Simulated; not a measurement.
`[CH3][Zn][O][AlH][NH2]` → Al• + C• + 6 H• + N• + O• + Zn (atom)  (atomization)

Calculated with an electronic-structure code (gas phase, PBE0-D4/def2-TZVP geometries, no zero-point term in ΔE). CCSD(T)/CBS adds triple-zeta CCSD(T) − MP2 to the extrapolated MP2 energy (def2 sets, frozen cores). This one scheme is used for every species, atoms too. For atomizations the MP2-based limit and the directly extrapolated one differ by several kJ/mol either way, and by 10 to 25 for some Ge, Se and Sn compounds, so smaller differences from it don't rank the levels. Functionals use def2-TZVPP. HSE06 is defined as in plane-wave codes. Open shells (•) are unrestricted, without spin–orbit coupling. Spin–orbit coupling would lower the free atoms: a little for Al, C, O. Scalar relativity is left out up to krypton. One conformer a species, not always the lowest.

(1) What is ΔE at CCSD(T)/CBS? (Estimate.)

(2) What do these levels give: PBE-QIDH, r2SCAN, HSE06, MP2/def2-SVP, CCSD/def2-TZVPP, HF/CBS(def2)? (An estimate is asked.)

Largest T1 diagnostic among the species: 0.018.

Answers

(1) The program gave: +3706.0 kJ/mol.

(2) Computed: PBE-QIDH 3656.9, r2SCAN 3701.9, HSE06 3646.6, MP2/def2-SVP 3522.6, CCSD/def2-TZVPP 3542.4, HF/CBS(def2) 2643.1 kJ/mol.

Leaving LDA and LC-ωPBE aside and taking each functional with its dispersion term where it has one, the values, not all of them listed here, spread over 156.6 kJ/mol, from BHLYP-D4 to PBE-D4. LDA lies +489.1 kJ/mol from PBE without D4, its usual overbinding. From r2SCAN to r2SCAN0 (25 % exact exchange), in def2-TZVPP and without D4, ΔE moves by −69.5 kJ/mol: exact exchange takes away binding that semilocal exchange gives to molecules.

Wall times of runs on species here (11 atoms): PBE-D4/def2-TZVPP single point, 2.6 s; LC-wPBE/def2-TZVPP single point, 2.7 s; BHLYP-D4/def2-TZVPP single point, 3.5 s; PBE0-D4/def2-TZVPP single point, 3.5 s; PBE0-D4/def2-TZVP relaxation, 67 s; PBE0-D4/def2-TZVP vibrational analysis, 2.6 min. They ran on 4 threads of AMD EPYC 7B13. The hosts were shared with other jobs. The program was a development build.
